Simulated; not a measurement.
Reaction (formal exchange of groups at a C–C bond): `N=C[CH2][SnH3]` + BH₃ → `B[CH2][SnH3]` + `C=N`

Computed with an electronic-structure code on PBE0-D4/def2-TZVP structures; ΔE is electronic, products minus reactants. CCSD(T)/CBS is the MP2 limit (def2-TZVPP, def2-QZVPP) plus CCSD(T) − MP2 in def2-TZVPP, frozen cores. This one scheme is used for every species. Functionals use def2-TZVPP. B3LYP here is the variant with VWN-RPA as its local correlation; programs differ in this. def2 core potentials past Kr. For Sn outer-core shells are correlated without core-valence functions, which leaves a few kJ/mol of doubt a bond. One conformer a species, not always the lowest.

`N=C[CH2][SnH3]`:

Cartesian coordinates in Å:
```
N 1.152 -1.435 -1.233
C 0.031 -0.896 -0.990
C -0.446 -0.663 0.387
Sn -0.062 1.391 0.963
H 1.319 -1.491 -2.235
H -0.642 -0.547 -1.787
H -1.523 -0.815 0.476
H 0.085 -1.299 1.096
H -0.701 2.431 -0.233
H 1.619 1.625 1.099
H -0.832 1.699 2.456
```

BH₃:

Z-matrix (Å, degrees):
```
B
H 1 1.193
H 1 1.193 2 120.0
H 1 1.193 2 120.0 3 180.0
```

`B[CH2][SnH3]`:

Z-matrix (Å, degrees):
```
Sn
C 1 2.207
B 1 2.766 2 33.1
H 1 1.704 2 107.2 3 -120.0
H 1 1.704 2 107.1 3 120.6
H 1 1.706 2 112.6 3 0.3
H 2 1.089 1 103.4 3 -121.4
H 2 1.089 1 103.3 3 121.4
H 3 1.200 1 105.9 2 -116.5
H 3 1.200 1 106.0 2 116.5
```

`C=N`:

Z-matrix (Å, degrees):
```
C
N 1 1.261
H 1 1.096 2 124.9
H 1 1.092 2 118.8 3 -180.0
H 2 1.021 1 111.0 3 -0.0
```

```csv
level,ΔE (kcal/mol),difference from CCSD(T)/CBS
PBE-D4,-14.0,-0.7
r2SCAN-D4,-13.4,-0.1
PBE0-D4,-13.3,0.0
B3LYP-D4,-12.2,1.1
ωB97X-V,-11.8,1.5
ωB97M-V,-13.3,0.0
B2PLYP,-12.6,0.7
PBE,-14.4,-1.1
r2SCAN,-13.5,-0.2
PBE0,-13.7,-0.4
B3LYP,-12.8,0.5
HF/def2-TZVPP,-9.5,3.8
MP2/def2-TZVPP,-12.5,0.8
SCS-MP2/def2-TZVPP,-11.8,1.5
CCSD/def2-TZVPP,-12.6,0.7
CCSD(T)/def2-TZVPP,-13.0,0.3
HF/def2-QZVPP,-9.5,3.8
MP2/def2-QZVPP,-12.7,0.6
SCS-MP2/def2-QZVPP,-12.0,1.3
HF/CBS(def2),-9.5,3.8
MP2/CBS(def2),-12.8,0.5
CCSD/CBS(def2),-12.9,0.4
CCSD(T)/CBS,-13.3,0
```

Largest T1 diagnostic among the species: 0.013.

In def2-TZVPP, CCSD(T) changes the Hartree–Fock value by −3.5 kcal/mol (the triples alone add −0.4 kcal/mol) and MP2 changes it by −3.0 kcal/mol.

CCSD(T)/CBS has its own doubt, a few kJ/mol and more with outer-core shells, so smaller differences from it don't rank the levels.

Wall times of runs on species here (4 to 11 atoms): PBE0-D4/def2-TZVPP single point (4 runs), 0.45 to 3.3 s each on 2 to 4 threads; B3LYP-D4/def2-TZVPP single point (4 runs), 0.55 to 5.5 s each on 2 to 4 threads; r2SCAN-D4/def2-TZVPP single point (4 runs), 0.9 to 5.5 s each on 2 to 4 threads; PBE0-D4/def2-TZVP vibrational analysis (3 runs), 3.5 s to 2.5 min each on 2 threads; PBE0-D4/def2-TZVP relaxation (4 runs), 2 to 99 s each on 2 to 4 threads; CCSD(T)/def2-TZVPP single point (4 runs), 0.85 s to 2.7 min each on 2 to 4 threads. The processor was Arm Neoverse V1 (where recorded). Some hosts were shared, so the times are rough. The program was a development build.
